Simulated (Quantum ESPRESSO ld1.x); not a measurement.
Task: The aim is neutral californium in [Rn] 5f10 7s2. What will ld1.x (Quantum ESPRESSO 7.5) do with this input?

```
 &input
    zed=98.0,
    iswitch=1,
    rel=1,
    lsd=1,
    dft='SLA-VWN',
    config='[Rn] 5f10 7s2',
    verbosity='high',
    atom='Cf',
    prefix='ld1',
    max_out_wfc=37,
    file_charge='ld1.rho',
 /
```

Result: Harmless. atom and zed name the same element, and the result equals that of the sound run.

Output (excerpt):

```
     Program LD1 v.7.5 starts

     --------------------------- All-electron run ----------------------------

     scalar relativistic calculation

     atomic number is 98.00
     dft =SLA-VWN   lsd =1 sic =0 latt =0  beta=0.20 tr2=1.0E-14
     Exchange-correlation= SLA-VWN
                           (   1   2   0   0   0   0   0)
     mesh =2149 r(mesh) =  99.38811 a.u. xmin = -8.00 dx = 0.00800
     1 Ry =  13.60569312 eV, c = 137.03599908

     n l     nl                  e(Ry)          e(Ha)          e(eV)
     1 0     1S 1( 1.00)   -9976.476322875   -4988.238161438-135736.8752979
     2 0     2S 1( 1.00)   -1911.935739893    -955.967869946 -26013.2109479
     2 1     2P 1( 3.00)   -1547.983517710    -773.991758855 -21061.3887014
     3 0     3S 1( 1.00)    -492.256577742    -246.128288871  -6697.4919345
     3 1     3P 1( 3.00)    -392.840956416    -196.420478208  -5344.8734991
     4 0     4S 1( 1.00)    -129.834158999     -64.917079499  -1766.4837242
     4 1     4P 1( 3.00)     -97.483022987     -48.741511494  -1326.3240955
     3 2     3D 1( 5.00)    -315.472478693    -157.736239347  -4292.2217339
     5 0     5S 1( 1.00)     -29.643266583     -14.821633292   -403.3171883
     5 1     5P 1( 3.00)     -19.327402524      -9.663701262   -262.9627076
     4 2     4D 1( 5.00)     -68.055461869     -34.027730935   -925.9417295
     6 0     6S 1( 1.00)      -4.221570374      -2.110785187    -57.4373910
     5 2     5D 1( 5.00)      -9.362958970      -4.681479485   -127.3895465
     4 3     4F 1( 7.00)     -37.896724210     -18.948362105   -515.6112000
     6 1     6P 1( 3.00)      -1.835619868      -0.917809934    -24.9748806
     5 3     5F 1( 7.00)      -0.376714013      -0.188357006     -5.1254553
     7 0     7S 1( 1.00)      -0.313412293      -0.156706147     -4.2641915
     1 0     1S 2( 1.00)   -9976.476359215   -4988.238179608-135736.8757923
     2 0     2S 2( 1.00)   -1911.933470841    -955.966735421 -26013.1800758
     2 1     2P 2( 3.00)   -1547.981323656    -773.990661828 -21061.3588498
     3 0     3S 2( 1.00)    -492.220290820    -246.110145410  -6696.9982258
     3 1     3P 2( 3.00)    -392.802941984    -196.401470992  -5344.3562864
     4 0     4S 2( 1.00)    -129.807231710     -64.903615855  -1766.1173598
     4 1     4P 2( 3.00)     -97.458043758     -48.729021879  -1325.9842357
     3 2     3D 2( 5.00)    -315.441485644    -157.720742822  -4291.8000519
     5 0     5S 2( 1.00)     -29.528595961     -14.764297980   -401.7570150
     5 1     5P 2( 3.00)     -19.185492965      -9.592746482   -261.0319297
     4 2     4D 2( 5.00)     -68.027932924     -34.013966462   -925.5671792
     6 0     6S 2( 1.00)      -4.076997350      -2.038498675    -55.4703748
     5 2     5D 2( 5.00)      -9.200515532      -4.600257766   -125.1793909
     4 3     4F 2( 7.00)     -37.858485257     -18.929242628   -515.0909325
     6 1     6P 2( 3.00)      -1.732526778      -0.866263389    -23.5722277
     5 3     5F 2( 3.00)      -0.225237770      -0.112618885     -3.0645160
     7 0     7S 2( 1.00)      -0.299428248      -0.149714124     -4.0739289

     final scf error:  7.4E-15 reached in  38 iterations

     Etot =  -65859.707972 Ry,  -32929.853986 Ha, -896066.975832 eV
     Total magnetization:    4.00 Bohr mag.

     Ekin =   79969.635029 Ry,   39984.817515 Ha, 1088042.313365 eV
     Encl = -169091.337504 Ry,  -84545.668752 Ha,-2300604.847832 eV
     Eh   =   24291.204996 Ry,   12145.602498 Ha,  330498.680763 eV
     Exc  =   -1029.210493 Ry,    -514.605247 Ha,  -14003.122127 eV
```

Run on one thread of a shared host, so times are rough (Intel(R) Xeon(R) Processor @ 2.60GHz): 0.99 s of CPU time, 1 s wall, 38 iterations on 2149 mesh points.
